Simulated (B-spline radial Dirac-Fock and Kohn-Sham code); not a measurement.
Calculated with a radial atomic solver, using a relativistic independent-particle model: LDA orbitals of the hole state, radiative multipoles to third order, Auger rates from the Coulomb interaction with a continuum orbital, Dirac-Fock energies. Free neutral atoms.

Q: Order these holes by natural width, smallest first.
A. Po M5 (3d5/2)
B. Cf M5 (3d5/2)
C. Kr M5 (3d5/2)
D. Re M5 (3d5/2)
E. U K (1s)

A: C (0.0833 eV), D (1.96 eV), A (2.87 eV), B (4.42 eV), E (92.9 eV).
